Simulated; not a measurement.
Nudged elastic band run: Cl₂GaH₃

input.yaml

```yaml
crystal:
  periodic: [false, false, false]
  atoms:
    - { symbol: Ga, position_ang: [-0.170631, 0.332336, 0.090007] }
    - { symbol: H, position_ang: [-0.323338, 1.225793, 1.357183] }
    - { symbol: Cl, position_ang: [1.899579, -0.061786, -0.526934] }
    - { symbol: H, position_ang: [-1.261216, -0.139989, -0.917412] }
    - { symbol: Cl, position_ang: [-0.002706, -2.303457, 1.609902] }
    - { symbol: H, position_ang: [1.191212, -2.364997, 1.161253] }
basis:
  gaussian: { orbitals: def2-SVP }
hamiltonian:
  xc: hf
neb:
  order_check: false
  images: 7
  f_tol: 0.05
  max_iterations: 60
  final_atoms:
    - { symbol: Ga, position_ang: [0.03443038, -0.82962133, -0.5401073] }
    - { symbol: H, position_ang: [0.33443413, 0.55480456, 2.34013633] }
    - { symbol: Cl, position_ang: [1.92803648, -0.05150052, -1.18642347] }
    - { symbol: H, position_ang: [-1.2829121, -0.03835889, -0.72247345] }
    - { symbol: Cl, position_ang: [0.07727184, -2.78970268, 0.3384629] }
    - { symbol: H, position_ang: [0.24163928, -0.15772114, 2.54440399] }
  initial_path:
    images:
      - { positions_ang: [[-0.170631, 0.332336, 0.090007], [-0.323338, 1.225793, 1.357183], [1.899579, -0.061786, -0.526934], [-1.261216, -0.139989, -0.917412], [-0.002706, -2.303457, 1.609902], [1.191212, -2.364997, 1.161253]] }
      - { positions_ang: [[-0.1166468, 0.24163958, 0.05450999], [-0.25565516, 0.94920833, 1.48280032], [1.93424785, -0.09253768, -0.66087615], [-1.26378248, -0.11620404, -0.91474212], [0.10971652, -2.30965906, 1.44572276], [0.92502006, -1.98454713, 1.36658421]] }
      - { positions_ang: [[-0.06266261, 0.15094317, 0.01901297], [-0.18797232, 0.67262365, 1.60841763], [1.96891671, -0.12328937, -0.79481829], [-1.26634895, -0.09241908, -0.91207224], [0.22213905, -2.31586112, 1.28154351], [0.65882812, -1.60409725, 1.57191542]] }
      - { positions_ang: [[-0.00867841, 0.06024675, -0.01648404], [-0.12028947, 0.39603898, 1.73403495], [2.00358556, -0.15404105, -0.92876044], [-1.26891543, -0.06863412, -0.90940237], [0.33456157, -2.32206318, 1.11736427], [0.39263618, -1.22364738, 1.77724663]] }
      - { positions_ang: [[0.04530578, -0.03044967, -0.05198106], [-0.05260663, 0.1194543, 1.85965227], [2.03825442, -0.18479274, -1.06270258], [-1.2714819, -0.04484916, -0.90673249], [0.44698409, -2.32826524, 0.95318502], [0.12644424, -0.84319751, 1.98257784]] }
      - { positions_ang: [[0.04258693, -0.23024258, -0.17401262], [0.04415356, 0.22829187, 1.97977328], [2.01069993, -0.15146968, -1.0936328], [-1.27433945, -0.04322659, -0.86066773], [0.35455603, -2.4436246, 0.79950449], [0.155243, -0.67182841, 2.12303438]] }
      - { positions_ang: [[0.03986808, -0.4300355, -0.29604418], [0.14091375, 0.33712943, 2.0998943], [1.98314545, -0.11814663, -1.12456303], [-1.277197, -0.04160402, -0.81460297], [0.26212796, -2.55898396, 0.64582396], [0.18404176, -0.50045932, 2.26349092]] }
      - { positions_ang: [[0.03714923, -0.62982842, -0.41807574], [0.23767394, 0.44596699, 2.22001532], [1.95559096, -0.08482358, -1.15549325], [-1.28005455, -0.03998146, -0.76853821], [0.1696999, -2.67434332, 0.49214343], [0.21284052, -0.32909023, 2.40394745]] }
      - { positions_ang: [[0.03443038, -0.82962133, -0.5401073], [0.33443413, 0.55480456, 2.34013633], [1.92803648, -0.05150052, -1.18642347], [-1.2829121, -0.03835889, -0.72247345], [0.07727184, -2.78970268, 0.3384629], [0.24163928, -0.15772114, 2.54440399]] }
```

Launched with:

```bash
$ dft run input.yaml --threads 1 --pin off --max-ram 2048MiB --backend cpu --events-out ev --progress --plain --runs-dir out
```

Output, in part (warnings, iteration lines, the closing report on the highest movable image, with atoms numbered from 0):

```
NEB end point (image 0): max|allowed force component| = 1.892e-3 eV/Å (the criterion of neb.relax_end_points is 1.000e-2)
NEB end point (image 8): max|allowed force component| = 9.727e-3 eV/Å (the criterion of neb.relax_end_points is 1.000e-2)
NEB iter   1: max|band force component| = 3.919e1 eV/Å  barrier→ = 6.4518 eV  barrier← = 7.2194 eV  Δτ_max = 0.2000 Å  (247 SCF iters)
NEB iter   2: max|band force component| = 7.889e0 eV/Å  barrier→ = 1.2427 eV  barrier← = 2.0102 eV  Δτ_max = 0.2000 Å  (189 SCF iters)
NEB iter   3: max|band force component| = 4.587e0 eV/Å  barrier→ = 1.1032 eV  barrier← = 1.8708 eV  Δτ_max = 0.1992 Å  (179 SCF iters)
NEB iter   4: max|band force component| = 4.179e0 eV/Å  barrier→ = 0.9355 eV  barrier← = 1.7031 eV  Δτ_max = 0.1997 Å  (183 SCF iters)
NEB iter   5: max|band force component| = 5.588e-1 eV/Å  barrier→ = 1.0453 eV  barrier← = 1.8129 eV  Δτ_max = 0.2000 Å  (177 SCF iters)
NEB iter   6: max|band force component| = 1.428e0 eV/Å  barrier→ = 1.0935 eV  barrier← = 1.8611 eV  Δτ_max = 0.1021 Å  (177 SCF iters)
NEB iter   7: max|band force component| = 8.665e-1 eV/Å  barrier→ = 1.0875 eV  barrier← = 1.8550 eV  Δτ_max = 0.0992 Å  (167 SCF iters)
NEB iter   8: max|band force component| = 5.641e-1 eV/Å  barrier→ = 1.0942 eV  barrier← = 1.8618 eV  CI = image 5  Δτ_max = 0.0490 Å  (160 SCF iters)
NEB iter   9: max|band force component| = 1.549e-1 eV/Å  barrier→ = 1.1122 eV  barrier← = 1.8798 eV  CI = image 5  Δτ_max = 0.0839 Å  (169 SCF iters)
NEB iter  10: max|band force component| = 1.824e-1 eV/Å  barrier→ = 1.1099 eV  barrier← = 1.8774 eV  CI = image 5  Δτ_max = 0.0414 Å  (161 SCF iters)
NEB iter  11: max|band force component| = 6.679e-2 eV/Å  barrier→ = 1.1095 eV  barrier← = 1.8771 eV  CI = image 5  Δτ_max = 0.0465 Å  (165 SCF iters)
NEB iter  12: max|band force component| = 4.241e-2 eV/Å  barrier→ = 1.1093 eV  barrier← = 1.8769 eV  CI = image 5  Δτ_max = 0.0000 Å  (341 SCF iters)
Total energy: -77374.78958118 eV, -2843.4710705924 hartree
Atom 0 at     0.091102    -0.216800    -0.053494 Å, force    -0.028427    -0.016035     0.013552 eV/Å
Atom 1 at     0.170054     0.146574     1.613827 Å, force    -0.000422     0.002620     0.006260 eV/Å
Atom 2 at     2.008367     0.124208    -0.960705 Å, force     0.025078     0.004501    -0.013317 eV/Å
Atom 3 at    -1.280769    -0.046633    -0.743610 Å, force     0.004541    -0.000487     0.001575 eV/Å
Atom 4 at     0.158905    -2.380894     1.194793 Å, force     0.000089     0.029829     0.001576 eV/Å
Atom 5 at     0.185241    -0.938555     1.723189 Å, force    -0.000858    -0.020428    -0.009647 eV/Å
Dipole moment:    -0.340424     0.237366     0.158286 e Å
```

The forces met the threshold. Neighbouring images differ by up to 1.4 eV, so the band resolves the path poorly. A vibrational analysis at the climbing image gives one clearly imaginary mode, 1557i cm⁻¹: a first-order saddle point. The orbitals stay closed-shell, which can raise the energy where a bond breaks towards radicals; this wasn't checked here.

Final band (atoms are numbered from 1 in the order of the input):

| image | path coordinate (Å) | energy (kcal/mol) | Ga1–H2 (Å) | Cl5–H6 (Å) | Ga1–Cl5 (Å) |
| --- | --- | --- | --- | --- | --- |
| 0 | 0.00 | 0.0 | 1.56 | 1.28 | 3.05 |
| 1 | 0.68 | 0.7 | 1.56 | 1.27 | 3.09 |
| 2 | 1.36 | 1.2 | 1.56 | 1.28 | 3.05 |
| 3 | 2.03 | 1.8 | 1.57 | 1.27 | 3.01 |
| 4 | 2.71 | 7.1 | 1.58 | 1.28 | 2.87 |
| 5 | 3.39 | 25.6 | 1.71 | 1.54 | 2.50 |
| 6 | 4.07 | -7.1 | 2.09 | 2.20 | 2.22 |
| 7 | 4.75 | -16.9 | 2.62 | 2.90 | 2.16 |
| 8 | 5.42 | -17.7 | 3.21 | 3.44 | 2.15 |

Time of the run: 2.2 min on 1 thread of Arm Neoverse V1 (shared host), peak memory 0.17 GiB.
